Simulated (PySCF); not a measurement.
Cost of one run: EPR job, `CO[CH]C(=S)OCF` [radical].

Method: UKS B3LYP, pcH-1 on C F H O S, non-relativistic, mean-field spin-orbit, GIAO (PySCF 2.14.0). Geometry: GFN2-xTB. Work: unrestricted SCF, g, hyperfine, density and orbital grids written, density fitting. A driver script takes a list of jobs; this job's settings line and coordinates (Å) are shown.

Command:
```bash
OMP_NUM_THREADS=1 python probes_run.py task.json out
```

Input:
```
{"job": {"kind": "epr", "basis": "pcH-1"}, "charge": 0, "multiplicity": 2}
C     -2.978672     0.005836    -0.041865
O     -1.725409     0.599040     0.215518
C     -0.653169    -0.169608     0.047749
C      0.617378     0.312005     0.272223
S      0.928034     1.889591     0.769763
O      1.617003    -0.589680     0.060597
C      2.917840    -0.135706     0.278971
F      3.738235    -1.172979     0.013528
H     -3.049054    -0.329843    -1.080695
H     -3.724345     0.775811     0.144711
H     -3.155428    -0.845001     0.622736
H     -0.781941    -1.197934    -0.272682
H      3.177385     0.692018    -0.399710
H      3.071467     0.165980     1.327077
```

Hardware: one thread, Arm Neoverse V1 (aarch64) (shared host). PySCF's memory limit was set to 1600 MB.

The basis has 270 functions.

Problem. Estimate the wall time.

Solution. About 70 s. CPU seconds by part: SCF 32, spin–orbit mean field 2.8, g tensor 29, hyperfine 0.2.

Problem. How much memory does it need at the peak?

Solution. About 1.1 GiB. Peak memory is the resident size of the whole Python process, interpreter and libraries included.

Times come from a shared host and carry two figures at best.
